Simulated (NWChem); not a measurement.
Species: C2H4N2Si; SMILES [SiH3]/N=C\C#N

All runs: NWChem. Medium grid unless said otherwise, to which SCAN and Minnesota functionals are sensitive. Geometry: optimised at PBE0/def2-SVP. Hybrids' shares of exact exchange are those that their runs print; pure functionals count as 0. The functionals differ in more than this share.

```
row                     share of exact exchange  highest occupied level (eV)
----------------------  -----------------------  ---------------------------
PBE/def2-TZVP                              0.00                        -6.66
r2SCAN/def2-TZVP                           0.00                        -6.99
B3LYP/def2-TZVP                            0.20                        -7.90
PBE0/def2-TZVP                             0.25                        -8.13
PW6B95/def2-TZVP                           0.28                        -8.25
Hartree-Fock/def2-TZVP                     1.00                     withheld
```

Question: Fit a straight line of the last column on the one before it, predict the withheld value, and compare with the run.

Answer: 
1. Means of the 5 shown rows: x = 0.146, y = -7.586. Slope Σ(x − x̄)(y − ȳ)/Σ(x − x̄)² = -0.3847/0.07432 = -5.177; intercept -6.830.
2. The shown rows scatter about the line by 0.106 (root mean square); the largest residual is +0.17, at PBE/def2-TZVP.
3. At x = 1.00 (Hartree-Fock/def2-TZVP; beyond the shown range) the line gives -12.01.
4. The run gives -11.83, +0.18 from the line, 1.7 times the scatter.
